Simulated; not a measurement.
Computed order of ionisation of rutherfordium. At each step one electron was removed from each of the four highest sub-shells of the ion before, moves of one valence electron (up to charge 6) and the configuration listed by NIST were tried, and the lowest configuration was kept. Code: a radial shooting solver on a logarithmic mesh with Libxc functionals. Model: Dirac Kohn-Sham, relativistic LDA (MacDonald-Vosko exchange, VWN5 correlation), spin-unpolarised, spherical densities, finite nucleus; Fermi nuclear charge, rms radius of each element as measured or else 0.836 A^(1/3) + 0.57 fm. Sub-shells are occupied by j as written (lower j first in brackets).

Rf: lowest configuration found [Rn] 5f14 6d(3/2: 2, 5/2: 0) 7s2; NIST configuration same; margin to the next tried (eV) 1.065; IE (eV) 6.305; NIST IE (eV) 6.02; kind theory
Rf+: lowest configuration found [Rn] 5f14 6d(3/2: 1, 5/2: 0) 7s2; NIST configuration same; margin to the next tried (eV) 2.489; IE (eV) 14.771; NIST IE (eV) 14.35; kind theory
Rf2+: lowest configuration found [Rn] 5f14 7s2; NIST configuration same; margin to the next tried (eV) 1.321; IE (eV) 24.388; NIST IE (eV) 23.84; kind theory
Rf3+: lowest configuration found [Rn] 5f14 7s1; NIST configuration same; margin to the next tried (eV) 0.298; IE (eV) 32.167; NIST IE (eV) 31.87; kind theory
Rf4+: lowest configuration found [Rn] 5f14; NIST configuration same; margin to the next tried (eV) 19.345; IE (eV) 64.306; NIST IE (eV) 64; kind theory
Rf5+: lowest configuration found [Rn] 5f(5/2: 6, 7/2: 7); NIST configuration same; margin to the next tried (eV) 3.159; IE (eV) 83.836; NIST IE (eV) 77; kind theory
Rf6+: lowest configuration found [Rn] 5f(5/2: 6, 7/2: 6); NIST configuration same; margin to the next tried (eV) 3.293; IE (eV) 104.44; NIST IE (eV) 102; kind theory
Rf7+: lowest configuration found [Rn] 5f(5/2: 6, 7/2: 5); NIST configuration same; margin to the next tried (eV) 2.720; IE (eV) 124.73; NIST IE (eV) 119; kind theory
Rf8+: lowest configuration found [Hg] 5f(5/2: 6, 7/2: 5) 6p(1/2: 2, 3/2: 3); NIST configuration [Rn] 5f(5/2: 6, 7/2: 4) lies 1.305 eV higher; margin to the next tried (eV) 1.305; IE (eV) 141.01; NIST IE (eV) 146; kind theory
Rf9+: lowest configuration found [Hg] 5f(5/2: 6, 7/2: 5) 6p(1/2: 2, 3/2: 2); NIST configuration differs (not computed); margin to the next tried (eV) 3.225; IE (eV) 157.64; NIST IE (eV) 169; kind theory
Rf10+: lowest configuration found [Hg] 5f(5/2: 6, 7/2: 5) 6p(1/2: 2, 3/2: 1); NIST configuration differs (not computed); margin to the next tried (eV) 5.269; IE (eV) 174.57; NIST IE (eV) 193; kind theory
Rf11+: lowest configuration found [Hg] 5f(5/2: 6, 7/2: 5) 6p(1/2: 2, 3/2: 0); NIST configuration differs (not computed); margin to the next tried (eV) 7.446; IE (eV) 201.55; NIST IE (eV) 225; kind theory
Rf12+: lowest configuration found [Hg] 5f(5/2: 6, 7/2: 4) 6p(1/2: 2, 3/2: 0); NIST configuration differs (not computed); margin to the next tried (eV) 3.774; IE (eV) 226.32; NIST IE (eV) 244; kind theory
Rf13+: lowest configuration found [Hg] 5f(5/2: 6, 7/2: 3) 6p(1/2: 2, 3/2: 0); NIST configuration differs (not computed); margin to the next tried (eV) 3.920; IE (eV) 251.83; NIST IE (eV) 275; kind theory

Reference values: NIST Atomic Spectra Database (exp. = measured, semi-emp. = semi-empirical, theory = theoretical value adopted there). Spin polarisation and multiplet splitting are left out, so open shells lie too high by an amount that depends on their filling.

Beside tabulated values, note that spin-unpolarised runs miss the spin-polarisation part of the exchange energy of open shells.

Cost: 15 timed runs behind this took 0.38 to 7.1 s of wall time each (median 0.4 s), on one thread (processor not recorded).
